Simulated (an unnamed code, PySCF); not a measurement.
Energy difference 2 R1 → P1, each structure at its B3LYP-D3(BJ)/def2-TZVP stationary point, reached from a drawn start (curvature not checked).
P1, H4S2 (SMILES S.S) (charge 0, multiplicity 1, Z-matrix in Å and degrees):
```
S
H 1 1.3429
H 1 1.3429 2 92.66
H 1 2.7138 2 87.96 3 -90.23
S 4 1.3475 1 171.48 2 29.96
H 5 1.3423 4 92.74 1 -155.86
```
R1: H2S (SMILES S), charge 0, multiplicity 1.

P less R. No zero-point or thermal terms. One arrangement of each flexible species, with no search for the lowest. No counterpoise correction.

Frozen-core correlation throughout. CBS: X⁻³ extrapolation of the correlation energy, Hartree–Fock from the larger set.

Codes used: the unnamed code with Gaussian orbitals; PySCF for the D3/D4 terms. Each number belongs to the level named beside it.

### Question
Give the reaction energy at the level r2SCAN-D4/def2-TZVPPD.

### Answer
-78 meV

### Question
What reaction energy does MP2/CBS(aug-cc-pV(T+d)Z, aug-cc-pV(Q+d)Z) + ΔCCSD(T)/aug-cc-pV(T+d)Z give?

### Answer
-72 meV

### Question
Give the reaction energy at the level wB97X-V/def2-TZVPPD.

### Answer
-70 meV
